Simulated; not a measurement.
Calculated with an electronic-structure code (gas phase, PBE0-D4/def2-TZVP geometries, no zero-point term in ΔE). CCSD(T)/CBS adds triple-zeta CCSD(T) − MP2 to the extrapolated MP2 energy (def2 sets, frozen cores). This one scheme is used for every species, atoms too. Functionals use def2-TZVPP. No spin–orbit coupling; open shells (•) take unrestricted orbitals. Spin–orbit coupling would lower the free atoms: a little for B, C, O; clearly for Br. Bonds to Br are less sure, by a few kJ/mol each and by 10 to 20 or more in all where they break to atoms, as the def2 sets lack core-valence functions. Scalar relativity is left out up to krypton. Each species was taken in one conformer, which may not be the lowest.

`N=C1OB1Br` → B• + Br• + C• + H• + N• + O•  (atomization)

`N=C1OB1Br`:

Cartesian coordinates in Å:
```
N -0.521 -1.373 0.846
C -0.192 -0.379 0.192
O -0.899 0.191 -0.950
B 0.231 0.820 -0.574
Br 1.236 2.300 -1.106
H 0.144 -1.560 1.592
```

CCSD(T)/CBS gives +25.66 eV.

(1) Another level gave +27.35 eV. Which?
A. CCSD(T)/def2-TZVPP
B. PBE/def2-TZVPP
C. ωB97M-V/def2-TZVPP
D. r2SCAN0-D4/def2-TZVPP

Largest T1 diagnostic among the species: 0.014.

## Answers

(1) B. PBE 27.35, CCSD(T)/def2-TZVPP 24.76, ωB97M-V 25.95, r2SCAN0-D4 25.18 eV.

From PBE to PBE0 (25 % exact exchange), in def2-TZVPP and without D4, ΔE moves by −1.24 eV: exact exchange takes away binding that semilocal exchange gives to molecules. Leaving LDA and LC-ωPBE aside and taking each functional with its dispersion term where it has one, the values, not all of them listed here, spread over 3.29 eV, from BHLYP-D4 to PBE-D4. LDA lies +3.92 eV from PBE without D4, its usual overbinding.

For atomizations the MP2-based limit and the directly extrapolated one differ by several kJ/mol either way, and by 10 to 25 for some Ge, Se and Sn compounds, so smaller differences from it don't rank the levels.

Wall-clock times of runs on species here (6 atoms): PBE-D4/def2-TZVPP single point, 3 s; BHLYP-D4/def2-TZVPP single point, 3.9 s; r2SCAN0-D4/def2-TZVPP single point, 6.5 s; B97M-V/def2-TZVPP single point, 10 s; PBE0-D4/def2-TZVP relaxation, 50 s; PBE0-D4/def2-TZVP vibrational analysis, 2.1 min. They ran on 2 threads of Arm Neoverse V1. The hosts were shared, so the times are rough. The program was a development build.
